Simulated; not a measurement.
Results of a calculation; reference values are marked as such.
Ionisation of Rn+, [Hg] 6p5, to Rn2+, [Hg] 6p4, under several functionals. Non-relativistic Kohn-Sham, spin-polarised, spherical densities, point nucleus; open shells are filled with parallel spins first (spin-orbit coupling, left out, can overturn this in heavy ions); a radial shooting solver on a logarithmic mesh with Libxc functionals.

\begin{tabular}{lrrrrrr}
functional & E(Rn+) (hartree) & Exc (hartree) & IE (eV) & -e(HOMO) (eV) & <r> HOMO (bohr) & IE error (eV) \\ \hline
Wu-Cohen GGA & -21869.1325 & -389.8976 & 19.748 & 15.612 & 2.403 & +0.758 \\
BLYP & -21871.0537 & -391.8190 & 19.548 & 15.396 & 2.419 & +0.558 \\
exchange-only PBE & -21864.8651 & -385.5807 & 18.504 & 14.460 & 2.440 & -0.486 \\
PW91 & -21872.0122 & -392.8005 & 19.739 & 15.620 & 2.410 & +0.749 \\
TPSS & -21869.7503 & -390.5041 & 19.703 & 15.626 & 2.410 & +0.713 \\
TASK exchange with Perdew-Wang LDA correlation & -21868.3302 & -389.1207 & 20.041 & 16.099 & 2.388 & +1.051 \\
\end{tabular}

NIST Atomic Spectra Database: 19.0 eV (theoretical). Closest: exchange-only PBE. The Delta-SCF values span 1.54 eV, the total energies 7.15 hartree. The highest occupied level is 6p. Relativity is left out here, which matters for elements this heavy. Open shells are spherical and high-spin; term and fine-structure splittings are not resolved.

Timing: 12 timed runs behind this took 0.2 to 0.24 s of wall time each (median 0.23 s), on one thread (processor not recorded).
